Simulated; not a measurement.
Coupled-cluster diagnostics for GaC6⁺.

Geometry of the singlet (r2SCAN-D4/def2-SVP):

| atom | x (Å) | y (Å) | z (Å) |
| --- | --- | --- | --- |
| Ga1 | -0.666 | 1.630 | 2.698 |
| C2 | 0.466 | -0.676 | 0.522 |
| C3 | 0.332 | -0.820 | -1.355 |
| C4 | -0.192 | 0.481 | 0.793 |
| C5 | -0.351 | 0.246 | -1.756 |
| C6 | 0.873 | -1.537 | -0.378 |
| C7 | -0.463 | 0.677 | -0.524 |

Correlated methods freeze 15 core orbitals; core or outer-core shells of Ga are correlated, in sets that lack core-valence functions. The structure comes from a short search, and lower isomers may exist.

Estimate the CCSD(T) correlation energy, the shares of MP2 and (T), T1 and the reference's ⟨S²⟩ for: charge 1, singlet, own geometry in def2-TZVPP; and the rough time on 4 threads of Arm Neoverse N1 on a shared host.


```
                          state       basis  correlation (eV)  MP2 share (%)  (T) share (%)     T1  ⟨S²⟩ (pure)  wall time                            remarks
charge 1, singlet, own geometry  def2-TZVPP           -30.902           94.0            6.8  0.028  0.00 (0.00)    4.9 min  large T1, restricted SCF unstable
```
Customary marks for T1 are 0.02 (closed shells), 0.045 (open shells) and about 0.05 (3d metals). T1 exceeds 0.02 in 1 of 1 rows and 0.045 in 0; the higher it lies, the less the single-reference result can be trusted.
